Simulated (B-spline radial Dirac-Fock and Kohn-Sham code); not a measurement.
Radiative decay of the M3 hole in Hs²⁺

System: the Hs²⁺ ion, 1s2 2s2 2p6 3s2 3p6 3d10 4s2 4p6 4d10 4f14 5s2 5p6 5d10 5f14 6s2 6p6 6d5 7s1 (predicted ground configuration).

These are calculated numbers from a radial atomic solver; the model is a relativistic independent-particle model: LDA orbitals of the hole state, radiative multipoles to third order, Auger rates from the Coulomb interaction with a continuum orbital, Dirac-Fock energies.

```
      line  multipole  energy (eV)  width (meV)  share (%)
     M3-M4         E1        746.0        0.225     0.0610
     M3-M5         E1       1118.7         7.47       2.03
     M3-N1         E1       4067.0         61.4       16.7
     M3-N2         E2       4301.5        0.244     0.0663
     M3-N3         E2       4896.4        0.218     0.0593
     M3-N4         E1       5258.4         26.1       7.09
Mγ (M3-N5)         E1       5358.3          186       50.5
     M3-N6         E2       5835.4        0.666      0.181
     M3-N7         E2       5863.6         3.98       1.08
     M3-O1         E1       6037.3         16.9       4.59
     M3-O2         E2       6140.3       0.0602     0.0163
     M3-O3         E2       6302.4       0.0697     0.0189
     M3-O4         E1       6453.6         6.81       1.85
     M3-O5         E1       6477.4         50.2       13.6
     M3-P1         E1            –         3.83       1.04
     M3-O6         E2       6654.7       0.0762     0.0207
     M3-O7         E2       6659.1        0.468      0.127
     M3-P4         E1       6698.5        0.394      0.107
     M3-Q1         E1       6700.4        0.316     0.0858
     M3-P5         E1       6700.5         2.80      0.760
```

The listed lines hold 100.0 % of the radiative rate. A dash stands for an energy that rests on an unreliable hole state. The radiative width is 0.368 eV in the length form and 0.368 eV in the velocity form; the two differ because the transition energies are not eigenvalue differences of the potential that gave the orbitals.
